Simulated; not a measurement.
Reactions of `C=NB(F)[SiH3]`.

Isolated molecules relaxed with PBE0-D4/def2-TZVP; ΔE leaves out vibrations. CCSD(T)/CBS is the MP2 limit (def2-TZVPP, def2-QZVPP) plus CCSD(T) − MP2 in def2-TZVPP, frozen cores. This one scheme is used for every species. DFT in def2-TZVPP. One conformer a species, not always the lowest.

```json
{"reaction": "`C=NB(F)[SiH3]` + H–F → `FB(F)[SiH3]` + `C=N`", "CCSD(T)/CBS(def2) (kJ/mol)": "?"}
{"reaction": "`C=NB(F)[SiH3]` + CH₃SH → `CSB(F)[SiH3]` + `C=N`", "CCSD(T)/CBS(def2) (kJ/mol)": "?"}
{"reaction": "`C=NB(F)[SiH3]` + `CCCC` → `C=NB[SiH3]` + `CCC(C)F`", "CCSD(T)/CBS(def2) (kJ/mol)": "163"}
{"reaction": "`C=NB(F)[SiH3]` + `FB(F)C[SiH3]` → `FB([SiH3])C[SiH3]` + `C=NB(F)F`", "CCSD(T)/CBS(def2) (kJ/mol)": "31"}
{"reaction": "`C=NB(F)[SiH3]` + `[NH2][Al]([OH])[F]` → `FB(F)[SiH3]` + `C=[N][Al]([NH2])[OH]`", "CCSD(T)/CBS(def2) (kJ/mol)": "61"}
{"reaction": "`C=NB(F)[SiH3]` + H₂ → `FB[SiH3]` + `C=N`", "CCSD(T)/CBS(def2) (kJ/mol)": "80"}
```

Task: Fill in the missing values. (Estimate.)

Result: The calculation gave: `C=NB(F)[SiH3]` + H–F → `FB(F)[SiH3]` + `C=N`: -63.0 kJ/mol; `C=NB(F)[SiH3]` + CH₃SH → `CSB(F)[SiH3]` + `C=N`: +5.7 kJ/mol.

Largest T1 diagnostic: 0.017, for `C=NB[SiH3]`.

Wall-clock times of runs on species here (2 to 14 atoms): PBE0-D4/def2-TZVPP single point (16 runs), 0.05 to 4.7 s each; PBE0-D4/def2-TZVP vibrational analysis (12 runs), 0.15 s to 3.7 min each. They ran on 2 to 4 threads of various Arm Neoverse and Intel Xeon processors (where recorded). Some hosts were shared with other jobs. The program was a development build.
